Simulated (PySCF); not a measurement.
## Sound and unsound settings

Molecule: `[H]/N=C(/C)CC(Cl)Cl`, C4H7Cl2N; geometry GFN2-xTB.

Geometry (Å), atoms numbered from 1 in this order:
```xyz
14

C    -1.881    0.112   -0.068
C    -0.592   -0.635   -0.117
N    -0.506   -1.671   -0.819
C     0.549   -0.050    0.711
C     1.573    0.601   -0.202
Cl    0.891    2.040   -0.996
Cl    3.025    1.085    0.720
H    -1.720    1.141   -0.383
H    -2.261    0.126    0.952
H    -2.608   -0.362   -0.720
H     0.395   -2.144   -0.812
H     1.048   -0.855    1.257
H     0.178    0.684    1.426
H     1.908   -0.071   -0.996
```

All runs: PySCF 2.14.0 with density-fitted response routines, non-relativistic, gas phase unless a solvent (IEF-PCM) is named; grid level 2, GIAOs and SCF threshold 1e-9 unless changed. The yardstick, PBE0/pcSseg-1, gives these isotropic shieldings σ (ppm, equivalent atoms averaged): C2 8.6, C5 99.9, C4 130.2, C1 154.2, N3 -82.4, Cl6/Cl7 658.9, H11 21.34.

Question: What do these inputs give? (1) LDA/cc-pVDZ; (2) OLYP/def2-SVP; aux def2-qzvpp-jkfit; (3) SCAN/pcSseg-1; guess 1e; max_cycle 87

Answer: 
```
run    outcome  functions  wall time    C2     C5     C4     C1     N3  Cl6/Cl7    H11
  1  converged        141       29 s  25.0  104.1  136.9  164.7  -50.7    662.0  20.80
  2  converged        141       34 s  29.3  103.8  138.7  162.9  -42.2    705.2  21.73
  3    refused          –       62 s     –      –      –      –      –        –      –
```

Times are on 1 thread of an Arm Neoverse N1, shared host.

Question: Comment on the technical settings and failures.

Answer: 
- Run 2: The functional and orbital basis differ from the yardstick's, which in itself moves the values. The other auxiliary basis adds little: it changes only the density-fitting error.
- Run 3: The program stopped with: NotImplementedError: meta-GGA GIAO

Run 3 was set up unsoundly or failed; its numbers aren't to be quoted as properties of the molecule.
